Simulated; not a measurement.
Two structures of C2H7BO2, closed shell, reached by relaxing down either side of one saddle point (PBE0-D4/def2-TZVP). Energies are electronic, without zero-point energy. Computed with an electronic-structure code (basis: def2-TZVPP and def2-QZVPP); correlated methods freeze the cores. Extrapolation: Hartree–Fock as exp(−7.88 √X), correlation as X^−2.97. First:

```json
{"atom": "B1", "x (Å)": "-0.7394", "y (Å)": "0.4686", "z (Å)": "-0.0185"}
{"atom": "O2", "x (Å)": "0.2258", "y (Å)": "0.5571", "z (Å)": "-0.9840"}
{"atom": "C3", "x (Å)": "1.4060", "y (Å)": "-0.2091", "z (Å)": "-0.9257"}
{"atom": "O4", "x (Å)": "-1.8383", "y (Å)": "1.2598", "z (Å)": "-0.1819"}
{"atom": "H5", "x (Å)": "-1.7751", "y (Å)": "1.7870", "z (Å)": "-0.9841"}
{"atom": "C6", "x (Å)": "-0.6421", "y (Å)": "-0.4754", "z (Å)": "1.2308"}
{"atom": "H7", "x (Å)": "1.1895", "y (Å)": "-1.2817", "z (Å)": "-0.9268"}
{"atom": "H8", "x (Å)": "2.0017", "y (Å)": "0.0267", "z (Å)": "-1.8079"}
{"atom": "H9", "x (Å)": "1.9941", "y (Å)": "0.0272", "z (Å)": "-0.0337"}
{"atom": "H10", "x (Å)": "0.2514", "y (Å)": "-0.2593", "z (Å)": "1.8252"}
{"atom": "H11", "x (Å)": "-0.5599", "y (Å)": "-1.5246", "z (Å)": "0.9287"}
{"atom": "H12", "x (Å)": "-1.5136", "y (Å)": "-0.3763", "z (Å)": "1.8778"}
```

Second:

```
atom    x (Å)    y (Å)    z (Å)
  B1  -1.3172   0.6768   0.9197
  O2   0.2922  -0.2008  -1.3535
  C3   1.6598   0.0784  -1.5380
  O4  -1.3190   1.6702   0.2319
  H5  -0.1790   0.6328  -1.2418
  C6  -1.3167  -0.5801   1.7828
  H7   2.1825  -0.8766  -1.6081
  H8   1.8459   0.6371  -2.4631
  H9   2.0870   0.6431  -0.6999
 H10  -0.7163  -0.4312   2.6823
 H11  -0.8875  -1.4021   1.2061
 H12  -2.3318  -0.8477   2.0818
```

Q: Which bonds change from the first to the second?

A: C₂H₇BO₂ ([CH3][O][B]([CH3])[OH]) → CH₃BO ([CH3][B][O]) + CH₄O ([CH3][OH]); bonds formed: O2–H5; bonds broken: B1–O2, O4–H5.

Q: Give the saddle point's structure and its height above each. (An estimate is asked for; the value comes from the calculation.)

A: The calculation gives: 51.06 kcal/mol above the first and 15.44 kcal/mol above the second (CCSD(T) at an estimated basis limit (MP2 extrapolated from triple and quadruple zeta, plus CCSD(T) − MP2 in triple zeta)).
B1  (-0.919, 0.404, 0.210)
O2  (-0.059, 0.145, -1.088)
C3  (1.362, 0.065, -1.039)
O4  (-1.432, 1.539, -0.109)
H5  (-0.557, 1.151, -1.147)
C6  (-0.899, -0.651, 1.352)
H7  (1.641, -0.882, -0.577)
H8  (1.749, 0.096, -2.056)
H9  (1.781, 0.893, -0.459)
H10  (0.107, -0.769, 1.768)
H11  (-1.207, -1.633, 0.983)
H12  (-1.567, -0.358, 2.162)
(Å)

T1 diagnostic: at most 0.015.

Labels in which every atom is bracketed show which atoms are joined, not bond orders.

For scale, one of the runs: CCSD(T)/def2-TZVPP, 253 basis functions, launched by `dft run in.yaml --threads 4 --pin off --events-out ev --progress --plain --max-ram 9574MiB`. The run took 3.2 min on 4 CPU threads of an Arm Neoverse V1 (shared host), with 6 GiB of host memory at its peak.
